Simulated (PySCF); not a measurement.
The gradient vanishes at this geometry of Bi(CH3)2 (point group Cs).

```xyz
9

Bi    -0.0030     0.0000    -1.5843
C      1.6669     0.0000     0.0117
H      1.2068     0.0000     1.0092
H      2.2904    -0.8970    -0.1128
H      2.2904     0.8970    -0.1128
C     -1.6693     0.0000     0.0073
H     -2.6523     0.0000    -0.4841
H     -1.5637    -0.8985     0.6323
H     -1.5637     0.8985     0.6323
```
Charge 0, spin multiplicity 2.

Minimum or saddle, according to B3LYP-D3(BJ)/def2-SVP with def2 ECPs, unrestricted, density fitting in PySCF?

First-order saddle, 86i cm⁻¹. Modes (cm⁻¹): 86i, 98, 154, 451, 452, 682, 693, 695, 776, 1169, 1182, 1428 (the lowest ones). The lowest imaginary mode moves mainly H4, H5, H3. Stepping along it and relaxing lowers the energy by 0.019 eV: the bonds are kept, in a shape that is bent, 92° (that point against this one: another conformation, C–Bi–C–H torsions 59/60/179/180° against 0/60/120/180°), and the point group is then C2v (minimum). Grid noise in these wavenumbers is a few cm⁻¹. At the final point <S²> = 0.75. Spin–orbit coupling is left out, which matters for heavy atoms.
